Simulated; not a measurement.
An input meant for CoH(CO)4 (C4HCoO4) (charge 0, singlet).

```yaml
crystal:
  periodic: [true, true, true]
  atoms:
    - {symbol: Co, position_ang: [-0.000166, 0.000182, 0.067076]}
    - {symbol: H, position_ang: [-0.003847, 0.004137, 1.540781]}
    - {symbol: C, position_ang: [0.004015, -0.003998, -1.719129]}
    - {symbol: O, position_ang: [0.006619, -0.006603, -2.864517]}
    - {symbol: C, position_ang: [1.749449, 0.003854, 0.371601]}
    - {symbol: O, position_ang: [2.867130, 0.006336, 0.631477]}
    - {symbol: C, position_ang: [-0.878785, 1.515107, 0.361524]}
    - {symbol: O, position_ang: [-1.440319, 2.483215, 0.614934]}
    - {symbol: C, position_ang: [-0.873134, -1.516630, 0.369015]}
    - {symbol: O, position_ang: [-1.430951, -2.485600, 0.627249]}
basis:
  gaussian: {orbitals: pcseg-2}
magnetization: {spin_polarized: true, initial_magnetization: 0}
hamiltonian: {xc: {name: B3LYP}}
scf: {omitted_lower_state_checks: [starts]}
output: {forces: true}
```

```sh
$ dft run in.yaml --threads 4 --pin off --events-out ev --progress --plain --max-ram 8704MiB
```

Output, abridged:

```
Error: YAML parse error: error: line 2 column 3: crystal: missing field `lattice` (a structure is typed as `lattice` and `atoms`, a molecule's as `atoms` in Å alone, or read from a run's directory, `checkpoint`)
 --> <input>:2:3
1 | crystal:
2 |   periodic: [true, true, true]
3 |   atoms:
4 |     - {symbol: Co, position_ang: [-0.000166, 0.000182, 0.067076]}
```

In this input the species is marked periodic without a cell. The input was rejected before any iteration.

The calculation behind this (10 atoms in its input) lasted 0.05 s of wall time on 4 threads of Arm Neoverse V2. The host was shared, and the program was a development build.
